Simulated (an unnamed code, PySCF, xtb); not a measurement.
Breaking the Zn1–H2 bond in FHZn (SMILES [F][ZnH]) (multiplicity 1 held, fragments rigid). Energies count from the point at 1.505 Å.
Geometry at that point (charge 0, multiplicity 1):
```xyz
3

Zn     0.00000     0.00000    -0.35812
H      0.00000     0.00000    -1.86358
F      0.00000     0.00000     1.40080
```

| level | energy at R = 4.817 Å (kJ/mol) | cost |
|---|---|---|
| GFN2-xTB | 367.6 | - |
| R-HF/3-21G | 626.2 | - |
| R-HF/def2-TZVPP | 607.6 | - |
| U-HF/def2-TZVPP | 239.0 | - |
| R-PBE/def2-TZVPP | 450.9 | ×1 |
| U-PBE/def2-TZVPP | 338.2 | - |
| R-r2SCAN/def2-TZVPP | 491.1 | ×2 |
| R-B3LYP/LANL2DZ | 449.7 | - |
| U-B3LYP/def2-TZVPP | 343.1 | - |
| U-MP2/def2-TZVPP | 331.7 | - |
| R-SCS-MP2/def2-TZVPP | 462.7 | - |
| U-SCS-MP2/def2-TZVPP | 340.5 | - |
| R-CCSD/def2-TZVPP | 377.2 | - |
| U-CCSD/def2-TZVPP | 338.3 | - |
| R-CCSD(T)/def2-TZVPP | 305.6 | ×7 |
| U-CCSD(T)/def2-TZVPP | 341.6 | - |
| SC-NEVPT2 on CASSCF(2,2)/def2-TZVPP | 325.2 | - |
| FIC-NEVPT4(SD) on CASSCF(2,2)/def2-TZVPP | 337.6 | - |
| FIC-MRCISD on CASSCF(2,2)/def2-TZVPP | 325.9 | - |
| FIC-MRCISD+Q on CASSCF(2,2)/def2-TZVPP | 338.4 | - |

The rows run from 239.0 (U-HF/def2-TZVPP) to 626.2 kJ/mol (R-HF/3-21G). In def2-TZVPP the value moves R-HF 607.6, R-CCSD 377.2, R-CCSD(T) 305.6, a shift of -301.9 from R-HF to R-CCSD(T). At this distance restricted coupled cluster breaks down: R-CCSD ends too high and R-CCSD(T) too low (U-CCSD(T) gives 341.6, FIC-MRCISD+Q 338.4), which is a failure of the method on a closed-shell reference and not the bond's true energy.

R- and RO- levels are restricted; in cc, def2 and unpolarised 6-31G sets they are followed outwards from rest. Unrestricted levels (U-) break spin symmetry where that is lower. Active spaces are followed from a long bond inwards. Levels need not reach the same state.

Correlated levels freeze the cores. Rows in 3-21G, LANL2DZ carry no dispersion term and start afresh at each structure; the Pople sets are all-electron and without relativity. LANL2DZ brings its own core potentials from Na on.

Doubts at one or more of the structures used: a restricted determinant that unrestricted orbitals would lower (R-HF/3-21G, R-HF/def2-TZVPP, R-PBE/def2-TZVPP, R-r2SCAN/def2-TZVPP, R-B3LYP/LANL2DZ, R-SCS-MP2/def2-TZVPP, R-CCSD/def2-TZVPP, R-CCSD(T)/def2-TZVPP); a spin-contaminated determinant (U-HF/def2-TZVPP, U-PBE/def2-TZVPP, U-B3LYP/def2-TZVPP, U-MP2/def2-TZVPP, U-SCS-MP2/def2-TZVPP, U-CCSD/def2-TZVPP, U-CCSD(T)/def2-TZVPP); other coupled-cluster roots lie near (R-CCSD/def2-TZVPP, R-CCSD(T)/def2-TZVPP); T1 above 0.05 (R-CCSD/def2-TZVPP, R-CCSD(T)/def2-TZVPP).

Programs: unnamed code (Gaussian basis) for Hartree–Fock, density functionals and correlated methods; PySCF for 3-21G rows, LANL2DZ rows; xtb for the GFN methods. Each number belongs to the level named beside it. The GFN methods have no spin term and hold the electronic entropy of 300 K.

Costs are rough ratios of core time to R-PBE/def2-TZVPP (about 2.5 s over the structures, on one shared machine); a dash marks a level with no comparable run of its own.

The unnamed code is a first-principles code.
